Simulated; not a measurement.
The californium ion Cf5+ is in [Rn] 5f7. Method: scalar-relativistic Kohn-Sham, PBE, spin-polarised, spherical densities, finite nucleus; Fermi nuclear charge, rms radius of each element as measured or else 0.836 A^(1/3) + 0.57 fm; computed with a radial shooting solver on a logarithmic mesh with Libxc functionals. Open shells are filled with parallel spins first. One electron is removed from 5f, 6p, 5d, 6s in turn, with full relaxation. Which removal costs least, and what does each cost?

Answer. 5f 77.374 eV; 6p 85.408 eV; 6s 121.54 eV; 5d 199.72 eV. The 5f electron leaves first.

Cost: 5 timed runs behind this took 0.43 to 0.45 s of wall time each (median 0.43 s), on one thread (processor not recorded).
